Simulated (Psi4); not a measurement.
C6H13N2, charge -1, singlet, at a GFN2-xTB geometry (a state made from the parent by changing its charge) (a gas-phase anion, which may not be bound at this level); CCSD(T)/STO-3G in Psi4.

Psi4 was given this input:
```
memory 2 GB

molecule mol {
-1 1
  C     2.762234   -0.402716    0.327655
  C     1.469364    0.401546   -0.007816
  N     1.333191    1.583002   -0.201303
  N     0.375911   -0.685186   -0.082435
  C    -0.997011   -0.237942   -0.053752
  C    -1.214787    0.672279   -1.263522
  C    -1.320278    0.562732    1.226070
  C    -1.931635   -1.462618   -0.132050
  H     2.731073   -0.782079    1.354210
  H     3.627107    0.253137    0.228124
  H     2.873699   -1.249586   -0.352071
  H     0.537286   -1.353866    0.668462
  H    -2.207920    1.121535   -1.251546
  H    -0.429213    1.433654   -1.188451
  H    -1.079953    0.111024   -2.185853
  H    -2.343258    0.940294    1.215705
  H    -0.620694    1.395325    1.262244
  H    -1.182537   -0.057444    2.113726
  H    -1.688861   -2.055882   -1.011845
  H    -2.973219   -1.146413   -0.195924
  H    -1.814546   -2.094104    0.749872
}

set basis sto-3g
set reference rhf

energy('ccsd(t)')
print_variables()
```

The log (banner, timings and long lists left out):

```
   => Loading Basis Set <=

    Name: STO-3G
    Role: ORBITAL
    Keyword: BASIS

         ---------------------------------------------------------
                                   SCF
               by Justin Turney, Rob Parrish, Andy Simmonett
                          and Daniel G. A. Smith
                              RHF Reference
         ---------------------------------------------------------

  ==> Geometry <==

    Molecular point group: c1
    Full point group: C1

    Geometry (in Angstrom), charge = -1, multiplicity = 1:

       Center              X                  Y                   Z               Mass
    ------------   -----------------  -----------------  -----------------  -----------------
         C            2.722090717791    -0.433305252579     0.340001833730    12.000000000000
         C            1.429220717791     0.370956747421     0.004530833730    12.000000000000
         N            1.293047717791     1.552412747421    -0.188956166270    14.003074004430
         N            0.335767717791    -0.715775252579    -0.070088166270    14.003074004430
         C           -1.037154282209    -0.268531252579    -0.041405166270    12.000000000000
         C           -1.254930282209     0.641689747421    -1.251175166270    12.000000000000
         C           -1.360421282209     0.532142747421     1.238416833730    12.000000000000
         C           -1.971778282209    -1.493207252579    -0.119703166270    12.000000000000
         H            2.690929717791    -0.812668252579     1.366556833730     1.007825032230
         H            3.586963717791     0.222547747421     0.240470833730     1.007825032230
         H            2.833555717791    -1.280175252579    -0.339724166270     1.007825032230
         H            0.497142717791    -1.384455252579     0.680808833730     1.007825032230
         H           -2.248063282209     1.090945747421    -1.239199166270     1.007825032230
         H           -0.469356282209     1.403064747421    -1.176104166270     1.007825032230
         H           -1.120096282209     0.080434747421    -2.173506166270     1.007825032230
         H           -2.383401282209     0.909704747421     1.228051833730     1.007825032230
         H           -0.660837282209     1.364735747421     1.274590833730     1.007825032230
         H           -1.222680282209    -0.088033252579     2.126072833730     1.007825032230
         H           -1.729004282209    -2.086471252579    -0.999498166270     1.007825032230
         H           -3.013362282209    -1.177002252579    -0.183577166270     1.007825032230
         H           -1.854689282209    -2.124693252579     0.762218833730     1.007825032230

  Running in c1 symmetry.

  Rotational constants: A =      0.11015  B =      0.04667  C =      0.04200 [cm^-1]
  Rotational constants: A =   3302.19486  B =   1398.98256  C =   1259.25820 [MHz]
  Nuclear repulsion =  394.314610391897247

  Charge       = -1
  Multiplicity = 1
  Electrons    = 64
  Nalpha       = 32
  Nbeta        = 32

  ==> Algorithm <==

  SCF Algorithm Type is PK.
  DIIS enabled.
  MOM disabled.
  Fractional occupation disabled.
  Guess Type is SAD.
  Energy threshold   = 1.00e-08
  Density threshold  = 1.00e-08
  Integral threshold = 1.00e-12

  ==> Primary Basis <==

  Basis Set: STO-3G
    Blend: STO-3G
    Number of shells: 37
    Number of basis functions: 53
    Number of Cartesian functions: 53
    Spherical Harmonics?: true
    Max angular momentum: 1

  ==> Integral Setup <==

  Using in-core PK algorithm.
   Calculation information:
      Number of atoms:                  21
      Number of AO shells:              37
      Number of primitives:            111
      Number of atomic orbitals:        53
      Number of basis functions:        53

      Integral cutoff                 1.00e-12
      Number of threads:                 1

  Performing in-core PK
  Using 2049192 doubles for integral storage.
  We computed 228116 shell quartets total.
[...]
  @RHF Final Energy:  -339.27920802253209
    Total Energy =                       -339.2792080225320888
[...]
     6        -0.530146210961477    4.765e-04    0.010638    0.065951    0.065951    0.194167
     7        -0.530132357915369    1.998e-04    0.010653    0.066070    0.066070    0.194180
     8        -0.530133004182846    8.295e-05    0.010658    0.066110    0.066110    0.194177
     9        -0.530133999279278    3.143e-05    0.010658    0.066118    0.066118    0.194171
    10        -0.530134173894495    1.630e-05    0.010658    0.066118    0.066118    0.194167
    11        -0.530134238369086    7.972e-06    0.010658    0.066117    0.066117    0.194166
    12        -0.530134162199042    3.171e-06    0.010658    0.066116    0.066116    0.194166
    13        -0.530134244739733    1.536e-06    0.010658    0.066116    0.066116    0.194166
    14        -0.530134333754199    6.188e-07    0.010658    0.066116    0.066116    0.194167
    15        -0.530134361488421    2.038e-07    0.010658    0.066116    0.066116    0.194167
    16        -0.530134364564284    7.935e-08    0.010658    0.066116    0.066116    0.194167

    Iterations converged.

    Largest TIA Amplitudes:
             30   0         0.0416805189
             31  19         0.0303552378
             31  17         0.0236644664
             31   1        -0.0214408805
             31  18        -0.0180188861
             31   6        -0.0172064244
             31   9        -0.0171336790
             31   5        -0.0150329634
             31   3        -0.0126602171
             31   4        -0.0111064499

    Largest TIjAb Amplitudes:
     30  30   0   0        -0.1061269872
     28  30   0   0        -0.0527499246
     30  28   0   0        -0.0527499246
     29  29   0   0        -0.0349823329
     28  28   0   0        -0.0340785019
     21  21  14  14        -0.0267392272
     26  26   2   2        -0.0257331293
     30  31   0  19         0.0255730508
     31  30  19   0         0.0255730508
     29  30   0   0         0.0255646349

    SCF energy       (wfn)                    = -339.279208022532089
    Reference energy (file100)                = -339.279208022532146

    Opposite-spin MP2 correlation energy      =   -0.357404434048924
    Same-spin MP2 correlation energy          =   -0.060800638111979
    Singles MP2 correlation energy            =   -0.000000000000000
    MP2 correlation energy                    =   -0.418205072160903
      * MP2 total energy                      = -339.697413094693047

    Opposite-spin CCSD correlation energy     =   -0.477563210485016
    Same-spin CCSD correlation energy         =   -0.052571154079268
    Singles CCSD correlation energy           =    0.000000000000000
    CCSD correlation energy                   =   -0.530134364564284
      * CCSD total energy                     = -339.809342387096422

            **************************
            *                        *
            *        CCTRIPLES       *
            *                        *
            **************************

    Wave function   =    CCSD_T
    Reference wfn   =      RHF

    Nuclear Rep. energy (wfn)                =  394.314610391897247
    SCF energy          (wfn)                = -339.279208022532089
    Reference energy    (file100)            = -339.279208022532146
    CCSD energy         (file100)            =   -0.530134364564284
    Total CCSD energy   (file100)            = -339.809342387096422

    Number of ijk index combinations:             5984
    Approx. words needed per explicit thread:           37044
    Number of threads for explicit ijk threading:    1

    MKL num_threads set to 1 for explicit threading.

    (T) energy                                =   -0.006858529472472
      * CCSD(T) total energy                  = -339.816200916568903

  Variable Map:
  ----------------------------------------------------------------------------
[...]
  Array Variable Map:
  ----------------------------------------------------------------------------
[...]
[...]
```
